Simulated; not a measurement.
Someone proposes this structure and relaxes it. [Al(OH)2]+, multiplicity 3.

```xyz
5

Al     0.0251    -0.0648     0.0001
O      1.2528     0.0035    -1.0631
H      1.8440     0.5204    -1.6443
O     -1.2489    -0.3233     1.0152
H     -1.8730    -0.1358     1.6921
```
Charge +1, spin multiplicity 3.

Calculation: r2SCAN/def2-TZVP, unrestricted.

After 19 energy evaluations the energy has fallen by 41.1 kcal/mol and the intended bonds are there, in a shape that is bent, 85°. The end point (Cs): minimum.

Final distances Al1–O2 1.744 Å, Al1–O4 1.744 Å; angles at Al1 85°.

At this level the state lies 70.7 kcal/mol above the end found at multiplicity 1. At the end point <S²> = 2.01. Bonds are judged by distance (1.2 times the sum of covalent radii, 1.32 for bridging hydrogen, 1.5 where pieces are held stiffly; atoms across a flat four-ring of two O, N, S or halogen bridges, and doubly bridged s-block atoms, are not joined).
